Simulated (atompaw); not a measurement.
## Before and after: PAW (atompaw) potential for astatine

At (Z = 85), PAW, made with atompaw 4.2.0.5 (PBE, scalar-relativistic). Core [Xe] 4f14, reference 5d10 6s2 6p5. Waves: 6s (bound): rc 1.90 bohr; 6s channel at 1.55 Ry: rc 1.90 bohr; 6p (bound): rc 2.50 bohr; 6p channel at 2.3 Ry: rc 2.50 bohr; 5d (bound): rc 1.95 bohr; 5d channel at -1.65 Ry: rc 1.95 bohr. Local part: bessel scheme, radius 1.90 bohr. Core correction: smooth core density matched at 1.60 bohr. Augmentation charge: besselshape compensation charge, radius 2.40 bohr; PAW radius 2.50 bohr; waves and projectors: custom rrkj vanderbiltortho.

Change: wave 6s (bound): rc 1.90 bohr becomes 6s (bound): rc 1.56 bohr.

Cutoffs: the cutoffs (Ry, on a coarse ladder) from which the occupation-weighted sum of valence levels, in a spherical-Bessel basis at the reference potential, stays within 10 and 1 mRy of its value at 400 Ry; they do not see the model core or the augmentation charge, which bear on the density cutoff.

Q: What does the change do?

A: The potential gets harder (35 Ry and 50 Ry → 35 Ry and 60 Ry); the range in which the s phases agree narrows (upper end at the end of the scan → 3.2); neither file shows a bound ghost.

| quantity | base | changed |
| --- | --- | --- |
| cutoff, loose | 35 Ry | 35 Ry |
| cutoff, tight | 50 Ry | 60 Ry |
| loose cutoff by channel (10 mRy a level) | s 8 Ry, p 6 Ry, d 25 Ry | s 15 Ry, p 6 Ry, d 25 Ry |
| bound ghosts | none | none |
| s: phases at 2.50 bohr within 0.05 rad from the reference energy up to (Ry; the scan ends near 5) | to the end of the scan | 3.2 |
| p: phases at 2.50 bohr within 0.05 rad from the reference energy up to (Ry; the scan ends near 5) | 4.8 | 4.8 |
| d: phases at 2.50 bohr within 0.05 rad from the reference energy up to (Ry; the scan ends near 5) | to the end of the scan | to the end of the scan |
| lowest overlap eigenvalue by channel | s 0.41, p 0.50, d 0.09 | s 0.06, p 0.50, d 0.09 |

 The cutoffs see the waves, projectors and local potential, not the compensation charge or the core.

Of two timed runs behind this, the shorter took 7.1 s of wall time and the longer 8.1 s, on one thread (processor not recorded).
